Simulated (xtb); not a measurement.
Input for xtb, which sets the CH3SiCl3 anion to a quartet. This is an excited state (the ground state is a doublet), at a geometry not relaxed for it:
```
$ xtb mol.xyz --gfn 1 --chrg -1 --uhf 3 --json

# file mol.xyz
8

C     -1.88086609    -0.24439940     0.19810488
Si    -0.03103582     0.22941078     0.24173562
Cl     0.94280005    -0.93243123    -1.17927851
Cl    -0.31054700     2.07327251    -1.15476151
Cl     0.45531735    -1.18432133     2.03091734
H     -2.02275001    -1.28867211     0.46708769
H     -2.44430575     0.35993545     0.90406427
H     -2.30194304    -0.07745725    -0.79099435
```

**Question.** Predict the Mulliken partial charges (in e) in atom order from GFN1-xTB (xtb 6.7.1).

**Answer.** C1 0.02, Si2 0.08, Cl3 -0.27, Cl4 -0.37, Cl5 -0.38, H6 0.00, H7 -0.08, H8 0.00

**Question.** Estimate the total energy that GFN1-xTB returns for this input.

**Answer.** -18.4298 Eh
